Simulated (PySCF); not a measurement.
Li2, charge +1, doublet, optimised from a GFN2-xTB starting geometry (such geometries of metal compounds can be far from the true shape) (a state made from the parent by changing its charge; the spin is typed, not shown lowest).

Here is a job for PySCF.
```python
from pyscf import gto, scf, dft
from pyscf.geomopt import geometric_solver
from pyscf.hessian import thermo

mol = gto.M(
    atom='''
Li   -0.00000000   -0.00000000   -1.37032182
Li    0.00000000    0.00000000    1.37032182
''',
    basis='sto-3g',
    charge=1,
    spin=1,
    verbose=3,
)

def method(m):
    mf = dft.UKS(m)
    mf.xc = 'pbe'
    return mf

conv, mol_eq = geometric_solver.kernel(method(mol), maxsteps=100, convergence_set='GAU_TIGHT')
print('optimisation converged:', conv)
print(mol_eq.tostring(format='xyz'))
mf = method(mol_eq)
mf.kernel()
hess = mf.Hessian().kernel()
freq = thermo.harmonic_analysis(mf.mol, hess)
print('frequencies / cm-1', freq['freq_wavenumber'].round(1))
th = thermo.thermo(mf, freq['freq_au'], 298.15, 101325)
thermo.dump_thermo(mf.mol, th)
```

Task: Estimate the number of basis functions that PySCF with PBE/STO-3G, optimisation and frequencies returns for this input.

Result: 10

Task: What is the computed harmonic frequencies (imaginary ones negative) (PBE/STO-3G, optimisation and frequencies)?

Result: 276 cm⁻¹

Task: What total energy at the end of the optimisation does PBE/STO-3G, optimisation and frequencies give?

Result: -14.5452 Eh

Task: What nuclear repulsion energy does PBE/STO-3G, optimisation and frequencies give at the optimised geometry (not the starting one)?

Result: 1.5572 Eh

Task: Give the <S^2> at the level PBE/STO-3G, optimisation and frequencies.

Result: 0.750

These values belong to the state on which the SCF converged, which isn't shown to be the lowest.
